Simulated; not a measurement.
Values are calculated unless marked as measured or tabulated.
Ionisation ladder of protactinium, from Pa LXXXIX to Pa XCI. Each ion is in the ground configuration listed by NIST, and IE = E(next ion) - E(this ion), with E = 0 for the bare nucleus. Level of theory: scalar-relativistic Kohn-Sham, LDA (Slater exchange, VWN5 correlation), spin-polarised, spherical densities, finite nucleus; open shells are filled with parallel spins first (spin-orbit coupling, left out, can overturn this in heavy ions); Fermi nuclear charge, rms radius 5.6995 fm (a radial shooting solver on a logarithmic mesh with Libxc functionals).

species	configuration	E (hartree)	IE, Delta-SCF (eV)	-e(HOMO) (eV)	HOMO	<r> HOMO (bohr)	IE, NIST (eV)	kind	error (eV)
Pa LXXXIX	[He] 2s1	-10562.7673	32038	31870	2s up	0.0561	31972	theory	+66.1
Pa XC	[He]	-9385.4042	126750	126079	1s	0.0138	126305	theory	+445.3
Pa XCI	1s1	-4727.4243	128640	127965	1s up	0.0137	128507	theory	+132.8

Reference values: NIST Atomic Spectra Database (exp. = measured, semi-emp. = semi-empirical, theory = theoretical value adopted there). Errors are taken from the NIST values before rounding. The ionisation energy per charge of the ion left behind rises most, in proportion, at Pa XC ([He]), from 359.97 to 1408.3 eV.

Time and hardware: 3 timed runs behind this took 0.02 to 0.03 s of wall time each, on one thread (processor not recorded).
